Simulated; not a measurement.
Program: an electronic-structure code.

The input (input.yaml):

```yaml
crystal:
  lattice:
    - [6.62, 0.0, 0.0]
    - [0.0, 9.93, 0.0]
    - [0.0, 0.0, 17.62]
  atoms:
    - { symbol: Ta, position: [0.0, 0.0, 0.0567537] }
    - { symbol: Ta, position: [0.5, 0.0, 0.0567537] }
    - { symbol: Ta, position: [0.0, 0.3333333, 0.0567537] }
    - { symbol: Ta, position: [0.5, 0.3333333, 0.0567537] }
    - { symbol: Ta, position: [0.0, 0.6666667, 0.0567537] }
    - { symbol: Ta, position: [0.5, 0.6666667, 0.0567537] }
    - { symbol: Ta, position: [0.25209662, 0.17256965, 0.13943227] }
    - { symbol: Ta, position: [0.75526496, 0.17547477, 0.13164968] }
    - { symbol: Ta, position: [0.24136773, 0.51445872, 0.13899772] }
    - { symbol: Ta, position: [0.75325648, 0.5022015, 0.14321581] }
    - { symbol: Ta, position: [0.2616347, 0.83050624, 0.1309682] }
    - { symbol: Ta, position: [0.73263489, 0.82769067, 0.1310967] }
    - { symbol: Ta, position: [-0.01513131, 0.0147137, 0.2209948] }
    - { symbol: Ta, position: [0.4940858, -0.00383905, 0.22897814] }
    - { symbol: Ta, position: [-0.0144424, 0.33962725, 0.23026092] }
    - { symbol: Ta, position: [0.49471758, 0.35105808, 0.23094264] }
    - { symbol: Ta, position: [0.00915136, 0.66732886, 0.23395636] }
    - { symbol: Ta, position: [0.51237612, 0.67940435, 0.23935829] }
    - { symbol: Ta, position: [0.25032515, 0.16968963, 0.32602275] }
    - { symbol: Ta, position: [0.75538757, 0.16561014, 0.31572839] }
    - { symbol: Ta, position: [0.24850908, 0.49382946, 0.32339759] }
    - { symbol: Ta, position: [0.74865404, 0.50488515, 0.3258555] }
    - { symbol: Ta, position: [0.24394237, 0.83739944, 0.3242164] }
    - { symbol: Ta, position: [0.73222907, 0.82593122, 0.31670449] }
    - { symbol: Ta, position: [0.00604887, -0.00493937, 0.40978003] }
    - { symbol: Ta, position: [0.48185989, 0.00998942, 0.39830989] }
    - { symbol: Ta, position: [-0.01130034, 0.31203071, 0.40971312] }
    - { symbol: Ta, position: [0.47732161, 0.33263049, 0.3959143] }
    - { symbol: Ta, position: [0.00916648, 0.66016083, 0.39504899] }
    - { symbol: Ta, position: [0.48678558, 0.6668972, 0.39934949] }
    - { symbol: O, position: [0.91105744, 0.59690744, 0.51067626] }
    - { symbol: H, position: [0.81584423, 0.52746396, 0.47022987] }
    - { symbol: H, position: [0.94937566, 0.5483348, 0.55748666] }
basis:
  ecutwfc: 420.0
kpoints:
  mp_grid: { grid: [2, 1, 1] }
hamiltonian:
  xc: lda
  pseudopotentials: { kind: paw, paw: { folder: soft_1 } }
scf:
  occupations: { method: fermi_dirac, width: 0.1 }
  lower_state_search: "off"
  max_iter: 81
md:
  timestep: 0.75
  n_steps: 25
  ensemble: nvt_langevin
  temperature: 2400.0
  initial_velocities: maxwell_boltzmann
  seed: 423443
  constraints: [{ sites: [0, 1, 2, 3, 4, 5] }]
  temperature_schedule: [{ n_steps: 500, end_temperature: 100.0 }]
```

Run as:

```bash
$ dft run input.yaml --threads 4 --pin off --max-ram 10240MiB --backend cpu --events-out ev --progress --plain --runs-dir out
```

**Question.** What happens when this is run?

**Answer.** The program refused the input.

```
Error: invalid value for `md.temperature_schedule`: takes 500 steps (the sum of its n_steps), more than the run's md.n_steps: 25 — raise that, or shorten the schedule
```

Time and hardware: the LDA dynamics run behind this (33 atoms in its input) lasted 0.11 s of wall time on 4 threads of Arm Neoverse V2, with a peak memory of 0.096 GiB. The host was shared with other jobs. The program was a development build.
